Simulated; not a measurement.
Ideal-gas functions of `[OH][GeH2][F]` at 600 K and 1 bar, from a frequency run at PBE0-D4/def2-TZVP.

Molar mass 110.63 g/mol, point group C1 (symmetry number 1), electronic degeneracy 1, moments of inertia 33.272, 76.072, 101.267 u Å². Harmonic wavenumbers (cm⁻¹, unscaled): 204, 271, 562, 659, 699, 738, 809, 858, 936, 2175, 2223, 3897.

Use S(trans) = R[1.5 ln M + 2.5 ln T − 1.1517]; rotational temperatures θ = 24.2544 K / I; S(rot) = R[ln(√π/σ · √(T³/θAθBθC)) + 1.5]; for each mode x = 1.438777 ν̃/T, S = R[x/(eˣ − 1) − ln(1 − e⁻ˣ)] and H = RT x/(eˣ − 1); 1 cm⁻¹ = 0.0119627 kJ/mol; R = 8.31446 J/(mol·K).

Question: By hand: the entropy, in J/(mol·K).

Answer: Translation 182.1. Rotation: θ = 0.729, 0.3188, 0.2395 K, giving 109.0. Vibration, mode by mode: 14.34, 12.04, 6.44, 5.32, 4.93, 4.58, 4.00, 3.64, 3.14, 0.28, 0.26, 0.01, in all 59.0. Electronic 0.0. Sum 350.1 J/(mol·K).

Question: By hand: H − E and G − E in kJ/mol, counted from the electronic energy.

Answer: Zero-point energy ½ × 14031 × 0.0119627 = 83.9; thermal vibration 20.3; translation, rotation and pV give 4 RT = 20.0. H − E = 124.2 kJ/mol, and G − E = 124.2 − 600 × 350.1/1000 = -85.9 kJ/mol.

Vibration gives 17 % of the entropy. The sum counts one conformer and one mirror image; others add a mixing term.

Wall-clock times of runs on this molecule (6 atoms): PBE0-D4/def2-TZVP relaxation, 11 s; PBE0-D4/def2-TZVP vibrational analysis, 44 s. They ran on 2 threads of AMD EPYC 7R13. The hosts were shared, so the times are rough. The program was a development build.
